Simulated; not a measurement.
Pm I, 61 electrons, occupied as [Kr] 4d10 4f6 5s1 5p6 6s2 (not the ground configuration). Method: Dirac Kohn-Sham, PBE, spin-unpolarised, spherical densities, point nucleus; open shells fill j = l - 1/2 first; computed with a radial shooting solver on a logarithmic mesh with Libxc functionals.

Normalised radial functions P(r) = r R(r) (large component), r in bohr:

```
   r/bohr * 4f5/2 (the largest magnitude, 0.953, reaches the edge; | marks zero)
 0.004516 *
 0.005257 *
 0.006169 *
 0.007182 *
 0.008361 *
 0.009811 *
  0.01142 *
   0.0133 *
   0.0156 *
  0.01817 *
  0.02115 *
  0.02482 *
  0.02889 *
  0.03363 *
  0.03947 *
  0.04595 *
  0.05349 *
  0.06277 |*
  0.07308 |*
  0.08508 | *
  0.09984 |  *
   0.1162 |    *
   0.1364 |      *
   0.1588 |         *
   0.1848 |             *
   0.2169 |                  *
   0.2525 |                        *
    0.294 |                              *
    0.345 |                                      *
   0.4016 |                                            *
   0.4676 |                                                 *
   0.5487 |                                                     *
   0.6388 |                                                      *
   0.7436 |                                                     *
   0.8727 |                                                  *
    1.016 |                                             *
    1.183 |                                        *
    1.388 |                                  *
    1.616 |                            *
    1.881 |                       *
    2.207 |                  *
     2.57 |             *
    3.016 |          *
    3.511 |       *
    4.087 |     *
    4.796 |   *
    5.583 |  *
      6.5 | *
    7.628 |*
     8.88 |*
    10.34 *
    12.13 *
    14.12 *
```

4f5/2: eigenvalue -1.225 eV, 0 radial nodes, <r> = 1.14 bohr, 90 % of the charge inside 2.05 bohr.

Timing: the run behind this took 0.48 s of wall time on one thread (processor not recorded).
